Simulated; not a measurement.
Se XVIII, 17 electrons, occupied as [Ne] 3s(up 1, down 0) 3p6 (not the ground configuration).

Calculated with a radial shooting solver on a logarithmic mesh with Libxc functionals: scalar-relativistic Kohn-Sham, SCAN, spin-polarised, spherical densities, finite nucleus; meta-GGA in the generalised Kohn-Sham scheme; Fermi nuclear charge, rms radius 4.14 fm.

Energy parts (eV):
total: -61905.171
kinetic: 63272.926
electron-nucleus: -137955.265
Hartree: 14625.613
exchange-correlation: -1848.444

Orbitals (lengths in bohr, moments of r in powers of bohr; r(90%) holds 90 % of the orbital's charge):
orbital,occ.,eigenvalue (eV),<r^4>,<r>,r(90%)
1s up,1,-13170.91,0.00001769,0.04410,0.0788
1s down,1,-13169.33,0.00001769,0.04410,0.0788
2s up,1,-2249.440,0.003382,0.1942,0.300
2s down,1,-2248.923,0.003377,0.1942,0.300
2p up,3,-2055.046,0.002449,0.1697,0.276
2p down,3,-2053.979,0.002447,0.1697,0.276
3s up,1,-744.2011,0.1236,0.5045,0.734
3p up,3,-680.5989,0.1246,0.4977,0.738
3p down,3,-675.9701,0.1256,0.4984,0.740

The highest occupied level is 3p down at -675.97 eV. The electron density at the nucleus is 4.004e+04 e/bohr^3 (large components only). The spin density at the nucleus is 393.5 e/bohr^3 (1s 2.7, 2s 2.2, 3s 388.6). The density falls to 0.001 e/bohr^3 at r = 1.34 bohr. Summed over all electrons, <r^2> = 2.308 bohr^2, which gives a Langevin (diamagnetic) susceptibility term of -1.83 x 10^-6 cm^3/mol. Spin moment in Bohr magnetons: 1.

Empty levels of this run are not shown, since the potential may be unsettled where no density lies.

The calculation behind this took 0.17 s (wall time) on one thread (processor not recorded).
